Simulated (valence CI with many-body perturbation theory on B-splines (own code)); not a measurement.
Results of a calculation; reference values are marked as such.
Rg⁴⁰⁺: what each term of the Hamiltonian does

Level of theory: configuration interaction combined with many-body perturbation theory (CI+MBPT): three valence electrons over a frozen Dirac-Fock core [Xe] 4f14, a basis of 9 s, 9 p, 10 d, 8 f, 5 g, 3 h, 1 i functions for each j, with the one-electron correlation potential Σ1, the two-electron term Σ2, the three-electron term Σ3, Breit, model QED; selected CI, second order for the rest (own B-spline code, finite nucleus).

The last digits are not significant, and no measured levels were compared; by estimate large intervals hold to a few tenths of a per cent, small ones and those within an open d or f shell to about a per cent. Only levels of the ground parity were solved; by the run's estimate the other parity begins above the list, which can be wrong where configurations are misplaced. The start configuration was taken from a lighter ion of the sequence.

Each rung adds one term. CI alone is the Dirac-Coulomb CI over the frozen core; QED comes last and gives the full result, which names the levels. Energies are above (5d3/2^3) J=3/2 on the same rung, in eV.

Levels are named by their leading jj configuration (3d3/2^4 stands for four electrons in 3d with j = 3/2), which in mixed levels can hold well under half, so a name can repeat and another be missing. Letters in brackets count levels of one name in rising energy.

| Level | CI alone | + Σ1 | + Σ2 | + Σ3 | + Breit | Full |
| --- | --- | --- | --- | --- | --- | --- |
| (5d3/2^2 5d5/2) J=5/2 [a] | 35.72 | 35.99 | 36.09 | 36.09 | 35.57 | 35.66 |
| (5d3/2^2 5d5/2) J=3/2 | 37.39 | 37.66 | 37.70 | 37.73 | 37.23 | 37.31 |
| (5d3/2^2 5d5/2) J=9/2 | 39.47 | 39.74 | 39.58 | 39.58 | 39.00 | 39.09 |
| (5d3/2^2 5d5/2) J=1/2 | 39.22 | 39.49 | 39.51 | 39.53 | 39.02 | 39.10 |
| (5d3/2^2 5d5/2) J=7/2 | 39.46 | 39.73 | 39.65 | 39.63 | 39.07 | 39.16 |
| (5d3/2^2 5d5/2) J=5/2 [b] | 47.01 | 47.28 | 47.12 | 47.08 | 46.56 | 46.64 |
| (5d3/2 5d5/2^2) J=7/2 [a] | 74.28 | 74.81 | 75.01 | 75.01 | 73.98 | 74.14 |
| (5d3/2 5d5/2^2) J=9/2 | 76.21 | 76.76 | 76.82 | 76.83 | 75.75 | 75.91 |
| (5d3/2 5d5/2^2) J=3/2 [a] | 77.15 | 77.69 | 77.95 | 77.94 | 76.93 | 77.10 |
| (5d3/2 5d5/2^2) J=1/2 | 78.14 | 78.68 | 78.90 | 78.91 | 77.89 | 78.05 |
| (5d3/2 5d5/2^2) J=5/2 [a] | 78.45 | 78.98 | 79.04 | 79.00 | 77.99 | 78.15 |
| (5d3/2 5d5/2^2) J=11/2 | 79.50 | 80.04 | 79.89 | 79.88 | 78.77 | 78.94 |
| (5d3/2 5d5/2^2) J=7/2 [b] | 81.88 | 82.42 | 82.34 | 82.30 | 81.25 | 81.41 |
| (5d3/2 5d5/2^2) J=5/2 [b] | 81.82 | 82.37 | 82.37 | 82.33 | 81.29 | 81.45 |
| (5d3/2 5d5/2^2) J=3/2 [b] | 88.01 | 88.56 | 88.73 | 88.66 | 87.66 | 87.82 |
| (5d5/2^3) J=9/2 | 114.61 | 115.42 | 115.71 | 115.71 | 114.14 | 114.38 |
| (5d5/2^3) J=3/2 | 118.43 | 119.24 | 119.59 | 119.55 | 118.03 | 118.27 |
| (5d5/2^3) J=5/2 | 121.56 | 122.36 | 122.83 | 122.76 | 121.24 | 121.49 |

Task: How does the ionisation energy move along the ladder, and which term matters most?

Result: CI alone 1471.2, + Σ1 1474.0, + Σ2 1475.3, + Σ3 1475.3, + Breit 1474.0, + QED 1474.1 eV. The largest step is Σ1, 2.7 eV.

Run time: the calculation behind this took 79 s on one thread of Arm Neoverse V1. The host was shared, so the time is rough.
